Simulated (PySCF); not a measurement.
# Computed structure and properties of [Nd(amd)]2+

System: [Nd(amd)]2+ (singlet in the valence; each metal's 4f electrons, 3 of them, lie in its core potential, out of spins and levels); start: template (C2v). Method: PySCF 2.14.0, RKS TPSS, Nd lcecp-1-SVP with ECP49, N def2-SVP, C def2-SVP, H def2-SVP; non-relativistic Hamiltonian with scalar-relativistic core potentials where named; density fitting; no spin-orbit coupling.

Input of the relaxation:

```python
mol = gto.M(atom='''
Nd     0.00000     0.00000    -0.59900
N      1.13500    -0.00000     1.72070
N     -1.13500     0.00000     1.72070
C      0.00000     0.00000     2.40070
H      0.00000     0.00000     3.50070
H      2.02000    -0.00000     2.22070
H     -2.02000     0.00000     2.22070''',
    basis={'Nd': 'lcecp-1-SVP', 'N': 'def2-SVP', 'C': 'def2-SVP', 'H': 'def2-SVP'},
    ecp={'Nd': 'lcecp-1-SVP'},
    charge=2, spin=0)
mf = dft.RKS(mol, xc='TPSS')
mf.grids.atom_grid = (50, 194)  # f atoms: unpruned, at least (60, 302)
mf = mf.density_fit()  # fitting sets: Nd AutoAux, N def2-universal-JKFIT, C def2-universal-JKFIT, H def2-universal-JKFIT
mf.conv_tol = 1e-08; mf.max_cycle = 55
mf.kernel(dm0)  # dm0: converged density of the start geometry
# quasi-Newton relaxation in Cartesian coordinates to a largest gradient under 0.00045 Eh/bohr, steps kept in the point group
```

Run from Python with OMP_NUM_THREADS=2; the lines above give its settings. Where DIIS fails, smearing, a level shift and second-order steps follow.
It took 41 s on 2 threads of Arm Neoverse V1 (shared host), from the converged density of the start.

Course of the relaxation:

| step | energy above end (eV) | largest force component within the symmetry (eV/Å) |
| --- | --- | --- |
| 0 | 1.0826 | 4.201 |
| 1 | 0.5929 | 3.661 |
| 2 | 0.1210 | 2.009 |
| 3 | 0.0235 | 0.762 |
| 4 | 0.0037 | 0.305 |
| 5 | 0.0003 | 0.042 |
| 6 | 0.0001 | 0.022 |
| 7 | 0.0000 | 0.008 |
| 8 | 0.0000 | 0.001 |

Relaxed geometry (C2v):

```xyz
7

Nd    0.0000    0.0000   -0.2737
N     1.1327    0.0000    1.6495
N    -1.1327    0.0000    1.6495
C     0.0000    0.0000    2.3797
H     0.0000    0.0000    3.4851
H     2.0327    0.0000    2.1476
H    -2.0327    0.0000    2.1476
```

```tsv
contact	Å
Nd1–N2 (amd)	2.232
```

On the finer grid (75, 302):

```yaml
HOMO: -16.27 eV
LUMO: -12.88 eV
Dipole_about_the_centre_of_mass: 0.07 D
Set_of_Mulliken_populations_of_Nd1_outside_the_core_potential: s 2.18, p 6.06, d 1.01, f 0.05
D3_BJ_dispersion_energy_not_in_the_energies: -0.178 eV
```

```tsv
atom	Mulliken (e)	Löwdin (e)	spin (e)
Nd1	1.70	1.57	0.00
N2	-0.34	-0.10	0.00
N3	-0.34	-0.10	0.00
C4	0.33	0.24	0.00
H5	0.17	0.09	0.00
H6	0.24	0.15	0.00
H7	0.24	0.15	0.00
```

The 4f levels lie in the core potential and are missing. Their spin isn't counted.

No frequency check is given for this geometry.

Taking off one amd (charge -1, singlet; the rest: singlet) in vacuum, both parts rigid, costs 26.30 eV; the small basis without counterpoise inflates it. Most of it is the attraction of opposite charges; other ways to part are cheaper, and one spin state was tried for the rest.

Rigid scan of amd along the line from its metal:

(distance to the donors' midpoint (Å), energy (eV)): (1.62, 1.250), (1.72, 0.499), (1.82, 0.112), (1.92, 0.000), (2.02, 0.091), (2.12, 0.331), (2.32, 1.084)

One start shape was tried, so this needn't be the lowest isomer.

An lcecp potential fixes the number of 4f electrons, so in runs with it no electron can move into or out of that shell.
